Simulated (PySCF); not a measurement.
All values below come from PBE-D3(BJ)/def2-TZVP // B3LYP-D3(BJ)/def2-SVP (PySCF). All species are isolated molecules in the gas phase. One relaxed conformer stands for a flexible species; it need not be the lowest. Excitations are Tamm–Dancoff values on a coarser integration grid. The basis has no diffuse functions, so Rydberg states are missing or too high.

Reference species (SMILES): `C=CC(=C)c1cccc([SiH3])c1` (C–C–C–C torsion 171°, C–C–C–C torsion 126°) (neutral, multiplicity 1).

```
Property                                        Value
-------------------------------------------  --------
brightest of the four lowest singlets (TDA)   4.53 eV
HOMO                                         -5.75 eV
T1 excitation (TDA)                           3.05 eV
```

Changed species: `c1([SiH3])ccc(C(C=C)=C)cc1` (C–C–C–C torsion -170°, C–C–C–C torsion -127°).

Problem. Give the shifts of the brightest of the four lowest singlets (TDA), HOMO and T1 excitation (TDA).

Solution. the brightest of the four lowest singlets (TDA) drops by 0.11 eV, to 4.42 eV; the HOMO hardly moves; the T1 excitation (TDA) decreases by 0.03 eV, to 3.02 eV.
